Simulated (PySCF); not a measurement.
**MP2, SCS-MP2 and SOS-MP2 from spin components**

System: C$_{2}$H$_{7}$S, charge +1, singlet, geometry from GFN2-xTB. Level: MP2/6-311G** run with PySCF. Sums are taken with unrounded values, so a last digit can differ.

The PySCF input:
```python
from pyscf import gto, scf, mp

mol = gto.Mole()
mol.atom = '''
    C    -0.11110787    1.39730467   -0.53138148
    S     0.19691423    0.00535497    0.59144365
    C    -0.09779125   -1.40608199   -0.51043303
    H    -0.14836913    2.30887968    0.05988448
    H     0.72614240    1.46099414   -1.22229824
    H    -1.04014948    1.26328669   -1.07668782
    H    -0.12643319   -2.30903220    0.09439206
    H    -1.02802536   -1.28905959   -1.05761529
    H     0.74007530   -1.47213292   -1.20038030
    H    -1.02047342    0.00404859    1.19049374
'''
mol.basis = '6-311g**'
mol.charge = 1
mol.verbose = 4
mol.build()

mf = scf.RHF(mol)
mf.kernel()

pt = mp.MP2(mf)
pt.kernel()
print('E(MP2) = %.10f' % pt.e_tot)
```

It gave an SCF energy of -477.107215 Eh, a same-spin correlation energy of -0.133076 Eh and an opposite-spin one of -0.470240 Eh.

Q: Work out the MP2, SCS-MP2 (6/5 and 1/3) and SOS-MP2 (1.3 and 0) correlation and total energies.

A: MP2: -0.470240 + (-0.133076) = -0.603316 Eh, total -477.710531 Eh, as the program printed. SCS-MP2: 1.2 × (-0.470240) + (-0.133076)/3 = -0.608647 Eh, total -477.715862 Eh. SOS-MP2: 1.3 × (-0.470240) = -0.611313 Eh, total -477.718528 Eh. Opposite spins carry 78 % of the MP2 correlation; same-spin pairs are already kept apart by exchange.
